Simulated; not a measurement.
Reaction (redistribution): `CO[Si](C)(N)Cl` + `O=C[Si](F)(F)[SiH3]` → `CO[Si](N)([SiH3])Cl` + `C[Si](F)(F)C=O`

Calculated with an electronic-structure code (gas phase, PBE0-D4/def2-TZVP geometries, no zero-point term in ΔE). CCSD(T)/CBS adds triple-zeta CCSD(T) − MP2 to the extrapolated MP2 energy (def2 sets, frozen cores). Functionals use def2-TZVPP. B3LYP here is the variant with VWN-RPA as its local correlation; programs differ in this. Each species was taken in one conformer, which may not be the lowest.

`CO[Si](C)(N)Cl`:

Z-matrix (Å, degrees):
```
C
O 1 1.411
H 1 1.095 2 111.4
H 1 1.094 2 110.7 3 -121.1
H 1 1.091 2 108.2 3 119.8
Si 2 1.631 1 124.3 3 46.2
N 6 1.702 2 111.9 1 -53.1
C 6 1.846 2 105.4 1 179.5
Cl 6 2.070 2 109.8 1 61.2
H 7 1.004 6 121.9 2 129.6
H 7 1.006 6 123.0 2 -67.9
H 8 1.092 6 110.7 2 -54.7
H 8 1.091 6 110.6 2 -175.3
H 8 1.093 6 110.2 2 64.8
```

`O=C[Si](F)(F)[SiH3]`:

Z-matrix (Å, degrees):
```
Si
C 1 1.919
F 1 1.594 2 107.6
F 1 1.594 2 107.7 3 114.2
Si 1 2.340 2 110.9 3 -122.8
O 2 1.208 1 118.1 3 122.1
H 2 1.114 1 122.1 3 -57.9
H 5 1.484 1 108.9 2 -59.9
H 5 1.486 1 108.7 2 -179.6
H 5 1.484 1 108.9 2 60.7
```

`CO[Si](N)([SiH3])Cl`:

Cartesian coordinates in Å:
```
C 1.503 0.293 -1.799
O 1.005 0.494 -0.491
Si -0.470 0.028 0.026
N -0.746 -1.628 -0.272
Si -0.578 0.745 2.243
Cl -1.958 0.966 -1.069
H 2.581 0.456 -1.779
H 1.050 1.004 -2.495
H 1.301 -0.723 -2.150
H -1.629 -1.951 -0.628
H -0.237 -2.348 0.215
H -1.943 0.483 2.775
H -0.280 2.196 2.356
H 0.401 -0.016 3.068
```

`C[Si](F)(F)C=O`:

Z-matrix (Å, degrees):
```
C
Si 1 1.833
H 1 1.092 2 110.3
H 1 1.092 2 110.6 3 120.4
H 1 1.092 2 110.3 3 -119.3
F 2 1.591 1 111.4 3 -179.7
F 2 1.591 1 111.4 3 -61.1
C 2 1.914 1 112.9 3 59.6
O 8 1.208 2 119.9 1 0.2
H 8 1.115 2 120.6 1 -179.9
```

| level | ΔE (kJ/mol) | difference from CCSD(T)/CBS |
| --- | --- | --- |
| PBE-D4 | -8.7 | -0.5 |
| r2SCAN-D4 | -9.3 | -1.1 |
| PBE0-D4 | -8.8 | -0.6 |
| B3LYP-D4 | -8.2 | 0.0 |
| ωB97X-V | -7.0 | 1.2 |
| ωB97M-V | -7.1 | 1.1 |
| PBE | -8.6 | -0.4 |
| r2SCAN | -9.2 | -1.0 |
| B3LYP | -8.0 | 0.2 |
| MP2/def2-TZVPP | -8.7 | -0.5 |
| SCS-MP2/def2-TZVPP | -8.1 | 0.1 |
| CCSD/def2-TZVPP | -7.8 | 0.4 |
| MP2/def2-QZVPP | -8.7 | -0.5 |
| SCS-MP2/def2-QZVPP | -8.1 | 0.1 |
| MP2/CBS(def2) | -8.8 | -0.6 |
| CCSD/CBS(def2) | -7.9 | 0.3 |
| CCSD(T)/CBS | -8.2 | 0 |

Largest T1 diagnostic among the species: 0.014.

CCSD(T)/CBS has its own doubt, a few kJ/mol and more with outer-core shells, so smaller differences from it don't rank the levels.

Wall-clock times of runs on species here (10 to 14 atoms): PBE-D4/def2-TZVPP single point (4 runs), 2.1 to 2.8 s each on 2 to 4 threads, plus one NVIDIA H100 GPU for 2 of the runs; r2SCAN-D4/def2-TZVPP single point (4 runs), 2.7 to 6 s each on 2 to 4 threads, plus one NVIDIA H100 GPU for 2 of the runs; wB97M-V/def2-TZVPP single point (4 runs), 3.4 to 14 s each on 2 to 4 threads, plus one NVIDIA H100 GPU for 2 of the runs; CCSD(T)/def2-TZVPP single point (4 runs), 4.8 s to 4.7 min each on 2 to 4 threads, plus one NVIDIA H100 GPU for 2 of the runs. They ran on AMD EPYC 7R13 or Arm Neoverse V1. The hosts and some GPUs were shared, and the program was a development build.
